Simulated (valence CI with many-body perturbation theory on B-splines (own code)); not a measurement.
**At35+: E2, M1 decay**

Method: valence CI with perturbative core correlation (CI+MBPT): four valence electrons over a frozen Dirac-Fock core [Kr] 4d10, radial functions for each j: 8 s, 8 p, 9 d, 9 f, 6 g, 3 h, 2 i, with the one-electron correlation potential Σ1 (screened to all orders), the two-electron term Σ2, the three-electron term Σ3, Breit, model QED; selected single and double excitations, second order for the rest (own B-spline code, finite nucleus).

No measured spectrum was set against this ion. As an estimate, large intervals hold to a few tenths of a per cent, small ones and those within an open d or f shell to about a per cent. Core correlation moves these levels by up to 6200 cm⁻¹, and in measured spectra 5 to 20 % of such shifts remained as error; rates that hang on mixing are uncertain with them. Only levels of the ground parity were solved; by the run's estimate the other parity begins above the list, which can be wrong where configurations are misplaced.

Lines 51 to 100 of 120 in falling wavelength, among levels below 31.244 eV, chosen from the decays that carry over 1 % of a level's rate. Wavelengths and rates use the calculated energies. Electric multipoles are in the length gauge, E1 and E2 with the static RPA response of the core. Weak lines are less certain than strong ones. Lines between different terms over intervals too small for the method are left out, as are lines whose strength nearly cancels. Where a level lies close to another of its J and parity, the split of strength between their lines is uncertain.

Levels are named by their leading jj configuration (3d3/2^4 stands for four electrons in 3d with j = 3/2), which in mixed levels can hold well under half, so a name can repeat and another be missing. Letters in brackets count levels of one name in rising energy.

| λ vac (Å) | Upper | Lower | Type | A (s⁻¹) | Branch % |
| --- | --- | --- | --- | --- | --- |
| 1679 | (4f5/2^3 4f7/2) J=4 [b] | (4f5/2^3 4f7/2) J=3 [b] | M1 | 4.58e+02 | 13.3 |
| 1678 | (4f5/2^2 4f7/2^2) J=7 [a] | (4f5/2^3 4f7/2) J=6 [a] | M1 | 4.33e+03 | 68.8 |
| 1671 | (4f5/2^3 4f7/2) J=2 [b] | (4f5/2^4) J=2 | M1 | 9.58e+02 | 93.9 |
| 1667 | (4f5/2^2 4f7/2^2) J=4 [b] | (4f5/2^3 4f7/2) J=3 [a] | M1 | 1.61e+03 | 12.7 |
| 1652 | (4f5/2^2 4f7/2^2) J=5 [c] | (4f5/2^3 4f7/2) J=5 [b] | M1 | 1.50e+03 | 29.4 |
| 1645 | (4f5/2^2 4f7/2^2) J=4 [c] | (4f5/2^3 4f7/2) J=5 [b] | M1 | 7.84e+02 | 13.7 |
| 1643 | (4f5/2^2 4f7/2^2) J=2 [a] | (4f5/2^3 4f7/2) J=2 [a] | M1 | 5.75e+02 | 6.0 |
| 1607 | (4f5/2^2 4f7/2^2) J=1 | (4f5/2^3 4f7/2) J=2 [b] | M1 | 3.28e+03 | 47.0 |
| 1591 | (4f5/2^2 4f7/2^2) J=3 [a] | (4f5/2^3 4f7/2) J=2 [a] | M1 | 5.76e+03 | 62.5 |
| 1570 | (4f5/2^2 4f7/2^2) J=2 [a] | (4f5/2^3 4f7/2) J=3 [a] | M1 | 2.35e+03 | 24.5 |
| 1523 | (4f5/2^2 4f7/2^2) J=3 [a] | (4f5/2^3 4f7/2) J=3 [a] | M1 | 2.75e+03 | 29.8 |
| 1509 | (4f5/2^2 4f7/2^2) J=6 [b] | (4f5/2^3 4f7/2) J=5 [b] | M1 | 1.77e+03 | 50.4 |
| 1495 | (4f5/2^2 4f7/2^2) J=3 [b] | (4f5/2^3 4f7/2) J=2 [b] | M1 | 7.47e+02 | 27.2 |
| 1479 | (4f5/2^2 4f7/2^2) J=2 [b] | (4f5/2^3 4f7/2) J=2 [a] | M1 | 7.02e+02 | 9.7 |
| 1458 | (4f5/2^3 4f7/2) J=5 [b] | (4f5/2^3 4f7/2) J=5 [a] | M1 | 5.63e+02 | 27.1 |
| 1420 | (4f5/2^2 4f7/2^2) J=2 [b] | (4f5/2^3 4f7/2) J=3 [a] | M1 | 1.90e+02 | 2.6 |
| 1410 | (4f5/2^2 4f7/2^2) J=3 [b] | (4f5/2^3 4f7/2) J=3 [b] | M1 | 9.38e+02 | 34.1 |
| 1355 | (4f5/2^4) J=0 | (4f5/2^4) J=2 | E2 | 3.08e+00 | 75.8 |
| 1345 | (4f5/2^2 4f7/2^2) J=2 [a] | (4f5/2^3 4f7/2) J=1 [a] | M1 | 4.29e+03 | 44.8 |
| 1341 | (4f5/2^2 4f7/2^2) J=4 [b] | (4f5/2^3 4f7/2) J=4 [a] | M1 | 4.73e+03 | 37.3 |
| 1333 | (4f5/2^3 4f7/2) J=1 [b] | (4f5/2^3 4f7/2) J=1 [a] | M1 | 1.29e+02 | 4.5 |
| 1332 | (4f5/2^2 4f7/2^2) J=3 [b] | (4f5/2^3 4f7/2) J=2 [a] | M1 | 2.81e+02 | 10.2 |
| 1324 | (4f5/2^2 4f7/2^2) J=6 [a] | (4f5/2^3 4f7/2) J=5 [a] | M1 | 9.89e+03 | 90.5 |
| 1314 | (4f5/2^3 4f7/2) J=4 [a] | (4f5/2^4) J=4 | M1 | 5.29e+03 | 96.5 |
| 1292 | (4f5/2^2 4f7/2^2) J=9 | (4f5/2^3 4f7/2) J=8 | M1 | 4.30e+03 | 95.2 |
| 1284 | (4f5/2^2 4f7/2^2) J=3 [b] | (4f5/2^3 4f7/2) J=3 [a] | M1 | 2.31e+02 | 8.4 |
| 1269 | (4f5/2^2 4f7/2^2) J=4 [c] | (4f5/2^3 4f7/2) J=3 [b] | M1 | 5.19e+02 | 9.1 |
| 1246 | (4f5/2^2 4f7/2^2) J=3 [a] | (4f5/2^3 4f7/2) J=4 [a] | M1 | 1.66e+02 | 1.8 |
| 1234 | (4f5/2^3 4f7/2) J=6 [b] | (4f5/2^3 4f7/2) J=7 | M1 | 4.53e+02 | 30.3 |
| 1233 | (4f5/2^3 4f7/2) J=4 [b] | (4f5/2^3 4f7/2) J=4 [a] | M1 | 2.53e+03 | 73.4 |
| 1233 | (4f5/2^2 4f7/2^2) J=2 [b] | (4f5/2^3 4f7/2) J=1 [a] | M1 | 2.46e+03 | 34.1 |
| 1222 | (4f5/2^2 4f7/2^2) J=2 [c] | (4f5/2^3 4f7/2) J=3 [b] | M1 | 3.89e+03 | 33.8 |
| 1218 | (4f5/2^2 4f7/2^2) J=2 [d] | (4f5/2^3 4f7/2) J=2 [b] | M1 | 1.74e+03 | 38.8 |
| 1216 | (4f5/2^2 4f7/2^2) J=5 [a] | (4f5/2^3 4f7/2) J=4 [a] | M1 | 3.37e+03 | 53.9 |
| 1198 | (4f5/2^2 4f7/2^2) J=4 [a] | (4f5/2^3 4f7/2) J=5 [a] | M1 | 2.97e+02 | 9.8 |
| 1192 | (4f5/2^2 4f7/2^2) J=1 | (4f5/2^3 4f7/2) J=1 [a] | M1 | 3.56e+03 | 51.0 |
| 1183 | (4f5/2^2 4f7/2^2) J=5 [a] | (4f5/2^3 4f7/2) J=6 [a] | M1 | 8.61e+02 | 13.8 |
| 1179 | (4f5/2^2 4f7/2^2) J=5 [b] | (4f5/2^3 4f7/2) J=4 [a] | M1 | 1.98e+03 | 40.4 |
| 1170 | (4f5/2^2 4f7/2^2) J=8 [b] | (4f5/2^3 4f7/2) J=7 | M1 | 2.15e+03 | 78.7 |
| 1166 | (4f5/2^2 4f7/2^2) J=4 [c] | (4f5/2^3 4f7/2) J=3 [a] | M1 | 2.57e+03 | 44.8 |
| 1163 | (4f5/2^2 4f7/2^2) J=2 [c] | (4f5/2^3 4f7/2) J=2 [a] | M1 | 4.13e+03 | 35.8 |
| 1126 | (4f5/2^2 4f7/2^2) J=2 [c] | (4f5/2^3 4f7/2) J=3 [a] | M1 | 1.31e+03 | 11.4 |
| 1107 | (4f5/2^2 4f7/2^2) J=2 [d] | (4f5/2^3 4f7/2) J=2 [a] | M1 | 6.93e+02 | 15.5 |
| 1103 | (4f5/2^3 4f7/2) J=3 [a] | (4f5/2^4) J=4 | M1 | 1.20e+03 | 58.8 |
| 1082 | (4f5/2^2 4f7/2^2) J=3 [b] | (4f5/2^3 4f7/2) J=4 [a] | M1 | 2.72e+02 | 9.9 |
| 1074 | (4f5/2^2 4f7/2^2) J=2 [d] | (4f5/2^3 4f7/2) J=3 [a] | M1 | 8.50e+02 | 19.0 |
| 1074 | (4f5/2^3 4f7/2) J=6 [b] | (4f5/2^3 4f7/2) J=6 [a] | M1 | 4.19e+02 | 28.0 |
| 1040 | (4f5/2^2 4f7/2^2) J=0 [a] | (4f5/2^3 4f7/2) J=1 [a] | M1 | 2.09e+03 | 94.1 |
| 1024 | (4f5/2^3 4f7/2) J=3 [b] | (4f5/2^4) J=4 | M1 | 6.88e+02 | 13.4 |
| 1005 | (4f5/2^2 4f7/2^2) J=2 [c] | (4f5/2^3 4f7/2) J=1 [a] | M1 | 1.54e+03 | 13.4 |

Run time: the calculation behind this took 8.2 min on one thread of AMD EPYC 7571. The host was shared, so the time is rough.
